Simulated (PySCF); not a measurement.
These 2 structures share the formula C7H4Br2O. The calculation used PBE0-D3(BJ)/def2-SVP geometry optimisation, gas phase (PySCF 2.14.0). One conformer each; no zero-point energy, no entropy. No frequencies were run at this level. Point groups hold within 0.08 Å.

Question: Order them by energy at this level, lowest first, and give relative energies in kcal/mol.
A. `[O:1]=[C:2]([Br:3])[c:4]1[cH:5][cH:6][cH:7][cH:8][c:9]1[Br:10]` with O1–C2–C4–C5 -178°
B. `[O:1]=[C:2]([Br:3])[c:4]1[cH:5][cH:6][cH:7][c:8]([Br:9])[cH:10]1` with O1–C2–C4–C5 -179°

Answer: B (0.0), A (5.1).

| SMILES | E (Eh) | E rel (kcal/mol) | dipole (D) | point group | A, B, C (MHz) |
| --- | --- | --- | --- | --- | --- |
| O=C(Br)c1cccc(Br)c1 | -5490.85184 | 0.0 | 3.28 | near Cs | 2078, 236.6, 212.4 |
| O=C(Br)c1ccccc1Br | -5490.84378 | 5.1 | 4.23 | near Cs | 1030, 417.0, 296.9 |

How do the relative energies change in single points at PBE0/pcSseg-1 (no added dispersion term) on the same geometries?

| SMILES | PBE0-D3(BJ)/def2-SVP (kcal/mol) | PBE0/pcSseg-1 (kcal/mol) | shift |
| --- | --- | --- | --- |
| O=C(Br)c1cccc(Br)c1 | 0.0 | 0.0 | 0.0 |
| O=C(Br)c1ccccc1Br | 5.1 | 5.6 | +0.5 |

Each column counts from its own lowest isomer. The order is unchanged; the largest shift is 0.5 kcal/mol.

Wall-clock times with 14 atoms in the input: PBE0/pcSseg-1 NMR shielding (2 runs), 56 to 64 s each; PBE0-D3(BJ)/def2-SVP geometry optimisation (2 runs), 3.2 to 5.5 min each. They ran on one thread of AMD EPYC 7R43 or Arm Neoverse V1. This isn't a like-for-like benchmark. The hosts were shared, so the times are rough.
